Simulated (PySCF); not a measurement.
SMILES N#CC[SiH2]c1ccco1 (GFN2-xTB optimised geometry):

```
16

N      1.407    -2.700     1.059
C      1.793    -1.899     0.338
C      2.262    -0.886    -0.551
Si     1.683     0.862     0.000
C     -0.184     0.862     0.000
C     -1.131    -0.131     0.033
C     -2.389     0.507     0.051
C     -2.125     1.844     0.029
O     -0.807     2.068     0.000
H      3.352    -0.923    -0.573
H      1.896    -1.110    -1.555
H      2.227     1.145     1.332
H      2.197     1.814    -0.990
H     -0.941    -1.185     0.051
H     -3.352     0.040     0.076
H     -2.771     2.700     0.030
```

Computed with CAM-B3LYP/def2-TZVP in PySCF 2.14.0.

Question: What are the frontier orbital energies and the dipole moment?

Answer: HOMO-2 -10.26 eV, HOMO-1 -9.71 eV, HOMO -8.14 eV, LUMO 0.58 eV, LUMO+1 1.12 eV; dipole moment 3.40 D.

On the same geometry PBE/def2-TZVP (PySCF 2.14.0) gives HOMO-2 -7.59 eV, HOMO-1 -7.15 eV, HOMO -5.89 eV, LUMO -1.41 eV, LUMO+1 -0.64 eV; dipole moment 3.35 D.

Meta-Löwdin charges at CAM-B3LYP/def2-TZVP: N1 -0.25, C2 0.12, C3 -0.47, Si4 0.70, C5 -0.10, C6 -0.16, C7 -0.19, C8 0.05, O9 -0.23, H10 0.16, H11 0.16, H12 -0.10, H13 -0.10, H14 0.14, H15 0.14, H16 0.14.
